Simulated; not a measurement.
System: GaF, charge 0, multiplicity 1. SMILES: [F][Ga]

Atoms: Ga1, F2. Bonds: Ga1-F2.

Optimised bond lengths (Å) and angles (degrees) at several levels: HF/def2-TZVP with the program; PBE0/def2-TZVP with the program; wB97X-V/def2-TZVP with the program.

| coordinate | HF/def2-TZVP | PBE0/def2-TZVP | wB97X-V/def2-TZVP |
|---|---|---|---|
| Ga1-F2 | 1.766 | 1.787 | 1.787 |
